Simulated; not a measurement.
Consider the redistribution: `[NH2][Al]([Cl])[Br]` + `[SiH3][CH2][AlH][Br]` → `[NH2][Al]([Br])[Br]` + `[SiH3][CH2][AlH][Cl]`.

Program: an electronic-structure code. Geometries: PBE0-D4/def2-TZVP. ΔE: electronic, gas phase. CCSD(T)/CBS adds triple-zeta CCSD(T) − MP2 to the extrapolated MP2 energy (def2 sets, frozen cores). Functionals use def2-TZVPP. B3LYP here is the variant with VWN-RPA as its local correlation; programs differ in this. For Br outer-core shells are correlated without core-valence functions, which leaves a few kJ/mol of doubt a bond. Scalar relativity is left out up to krypton. One conformer a species, not always the lowest.

```json
{"level": "PBE0-D4", "ΔE (kJ/mol)": "0.1"}
{"level": "B3LYP-D4", "ΔE (kJ/mol)": "-0.3"}
{"level": "B2PLYP", "ΔE (kJ/mol)": "0.1"}
{"level": "CCSD/def2-TZVPP", "ΔE (kJ/mol)": "0.4"}
{"level": "CCSD(T)/def2-TZVPP", "ΔE (kJ/mol)": "0.4"}
{"level": "MP2/def2-QZVPP", "ΔE (kJ/mol)": "0.1"}
{"level": "SCS-MP2/def2-QZVPP", "ΔE (kJ/mol)": "0.2"}
{"level": "MP2/CBS(def2)", "ΔE (kJ/mol)": "0.2"}
```

(1) What does CCSD(T)/CBS give? (Best estimate.)

Largest T1 diagnostic among the species: 0.010.

Results:

(1) The program gave: +0.4 kJ/mol. The listed levels differ from it by -0.3, -0.7, -0.3, 0.0, 0.0, -0.3, -0.2, -0.2 kJ/mol.

CCSD(T)/CBS has its own doubt, a few kJ/mol and more with outer-core shells, so smaller differences from it don't rank the levels.

Wall-clock times of runs on species here (6 to 10 atoms): PBE0-D4/def2-TZVPP single point (4 runs), 2.9 to 13 s each; PBE0-D4/def2-TZVP vibrational analysis (3 runs), 1.7 to 5.2 min each. They ran on 2 to 4 threads of various AMD EPYC, Arm Neoverse and Intel Xeon processors (where recorded). Some hosts were shared, so the times are rough. The program was a development build.
